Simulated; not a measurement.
Values are calculated unless marked as measured or tabulated.
Species: Po0.25+. Configuration: [Hg] 6p(up 2.75, down 1) (fractional occupations, a model configuration).

Code: a radial shooting solver on a logarithmic mesh with Libxc functionals. Model: scalar-relativistic Kohn-Sham, PBE, spin-polarised, spherical densities, finite nucleus; Fermi nuclear charge, rms radius 5.5628 fm.

Energy parts (eV):
total: -603695.49
kinetic: 686659.38
electron-nucleus: -1510211.02
Hartree: 230813.14
exchange-correlation: -10956.98

Orbitals (lengths in bohr, moments of r in powers of bohr; <r^-3> diverges for s and p1/2):
[
 {"orbital": "1s up", "occ.": "1", "eigenvalue (eV)": "-93212.53", "<r^-3>": "-", "<r^2>": "0.0003356"},
 {"orbital": "1s down", "occ.": "1", "eigenvalue (eV)": "-93212.50", "<r^-3>": "-", "<r^2>": "0.0003356"},
 {"orbital": "2s up", "occ.": "1", "eigenvalue (eV)": "-16826.46", "<r^-3>": "-", "<r^2>": "0.005075"},
 {"orbital": "2s down", "occ.": "1", "eigenvalue (eV)": "-16826.45", "<r^-3>": "-", "<r^2>": "0.005075"},
 {"orbital": "2p up", "occ.": "3", "eigenvalue (eV)": "-14359.57", "<r^-3>": "32570", "<r^2>": "0.004359"},
 {"orbital": "2p down", "occ.": "3", "eigenvalue (eV)": "-14359.55", "<r^-3>": "32570", "<r^2>": "0.004359"},
 {"orbital": "3s up", "occ.": "1", "eigenvalue (eV)": "-4085.424", "<r^-3>": "-", "<r^2>": "0.03258"},
 {"orbital": "3s down", "occ.": "1", "eigenvalue (eV)": "-4085.409", "<r^-3>": "-", "<r^2>": "0.03258"},
 {"orbital": "3p up", "occ.": "3", "eigenvalue (eV)": "-3382.706", "<r^-3>": "7625", "<r^2>": "0.03395"},
 {"orbital": "3p down", "occ.": "3", "eigenvalue (eV)": "-3382.689", "<r^-3>": "7625", "<r^2>": "0.03395"},
 {"orbital": "3d up", "occ.": "5", "eigenvalue (eV)": "-2686.195", "<r^-3>": "911.3", "<r^2>": "0.02815"},
 {"orbital": "3d down", "occ.": "5", "eigenvalue (eV)": "-2686.179", "<r^-3>": "911.3", "<r^2>": "0.02815"},
 {"orbital": "4s up", "occ.": "1", "eigenvalue (eV)": "-951.6005", "<r^-3>": "-", "<r^2>": "0.1545"},
 {"orbital": "4s down", "occ.": "1", "eigenvalue (eV)": "-951.5747", "<r^-3>": "-", "<r^2>": "0.1545"},
 {"orbital": "4p up", "occ.": "3", "eigenvalue (eV)": "-721.2888", "<r^-3>": "1901", "<r^2>": "0.1775"},
 {"orbital": "4p down", "occ.": "3", "eigenvalue (eV)": "-721.2613", "<r^-3>": "1901", "<r^2>": "0.1775"},
 {"orbital": "4d up", "occ.": "5", "eigenvalue (eV)": "-460.9186", "<r^-3>": "202.3", "<r^2>": "0.1979"},
 {"orbital": "4d down", "occ.": "5", "eigenvalue (eV)": "-460.8874", "<r^-3>": "202.3", "<r^2>": "0.1979"},
 {"orbital": "4f up", "occ.": "7", "eigenvalue (eV)": "-175.1129", "<r^-3>": "42.12", "<r^2>": "0.2190"},
 {"orbital": "4f down", "occ.": "7", "eigenvalue (eV)": "-175.0774", "<r^-3>": "42.12", "<r^2>": "0.2190"},
 {"orbital": "5s up", "occ.": "1", "eigenvalue (eV)": "-173.7265", "<r^-3>": "-", "<r^2>": "0.7335"},
 {"orbital": "5s down", "occ.": "1", "eigenvalue (eV)": "-173.6512", "<r^-3>": "-", "<r^2>": "0.7335"},
 {"orbital": "5p up", "occ.": "3", "eigenvalue (eV)": "-108.1774", "<r^-3>": "374.6", "<r^2>": "0.9550"},
 {"orbital": "5p down", "occ.": "3", "eigenvalue (eV)": "-108.1044", "<r^-3>": "374.7", "<r^2>": "0.9540"},
 {"orbital": "5d up", "occ.": "5", "eigenvalue (eV)": "-35.2664", "<r^-3>": "27.39", "<r^2>": "1.598"},
 {"orbital": "5d down", "occ.": "5", "eigenvalue (eV)": "-35.0765", "<r^-3>": "27.58", "<r^2>": "1.580"},
 {"orbital": "6s up", "occ.": "1", "eigenvalue (eV)": "-19.1968", "<r^-3>": "-", "<r^2>": "4.754"},
 {"orbital": "6s down", "occ.": "1", "eigenvalue (eV)": "-18.2476", "<r^-3>": "-", "<r^2>": "4.700"},
 {"orbital": "6p up", "occ.": "2.75", "eigenvalue (eV)": "-7.8240", "<r^-3>": "33.83", "<r^2>": "8.646"},
 {"orbital": "6p down", "occ.": "1", "eigenvalue (eV)": "-6.7376", "<r^-3>": "33.62", "<r^2>": "8.969"}
]

The highest occupied level is 6p down at -6.738 eV. The electron density at the nucleus is 3.488e+06 e/bohr^3 (large components only). Spin moment in Bohr magnetons: 1.75. The spin density at the nucleus is -11.29 e/bohr^3 (1s -0.63, 2s 0.22, 3s 0.22, 4s 0.10, 5s 0.63, 6s -11.82). The density falls to 0.001 e/bohr^3 at r = 4.62 bohr.

Run time: the run behind this took 0.26 s on one thread (processor not recorded).
